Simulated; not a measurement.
Values are calculated unless marked as measured or tabulated.
Species: Rh4+. Configuration: [Kr] 4d4.75 4f0.25 (fractional occupations, a model configuration).

Code: a radial shooting solver on a logarithmic mesh with Libxc functionals. Model: Dirac Kohn-Sham, PBE, spin-unpolarised, spherical densities, finite nucleus; open shells fill j = l - 1/2 first; Fermi nuclear charge, rms radius 4.4945 fm.

Energy parts (hartree):
total: -4780.73796
kinetic: 4984.36123
electron-nucleus: -11491.11692
Hartree: 1862.99403
exchange-correlation: -136.97629

Orbitals (lengths in bohr, moments of r in powers of bohr):
orbital  occ.  eigenvalue (hartree)      <r>
1s1/2       2             -848.2386  0.03263
2s1/2       2             -124.7329   0.1416
2p1/2       2             -115.6409   0.1203
2p3/2       4             -110.3266   0.1252
3s1/2       2             -23.98387   0.3903
3p1/2       2             -20.42612   0.3829
3p3/2       4             -19.51099   0.3936
3d3/2       4             -13.21552   0.3680
3d5/2       6             -13.03491   0.3715
4s1/2       2              -5.01813   0.9651
4p1/2       2              -3.91615    1.031
4p3/2       4              -3.76428    1.058
4d3/2       4              -2.06575    1.293
4d5/2    0.75              -2.04570    1.303
5s1/2       0              -1.52029    2.295
5p1/2       0              -1.23817    2.577
5p3/2       0              -1.21261    2.629
4f5/2    0.25              -0.70551    2.842
4f7/2       0              -0.70524    2.844

The highest occupied level is 4f5/2 at -19.198 eV. The configuration is held as typed, so some empty levels lie below it. The electron density at the nucleus is 1.21e+05 e/bohr^3. Summed over all electrons, <r^2> = 24.51 bohr^2, which gives a Langevin (diamagnetic) susceptibility term of -19.4 x 10^-6 cm^3/mol.

Run time: the calculation behind this needed 0.12 s of wall time on one thread (processor not recorded).
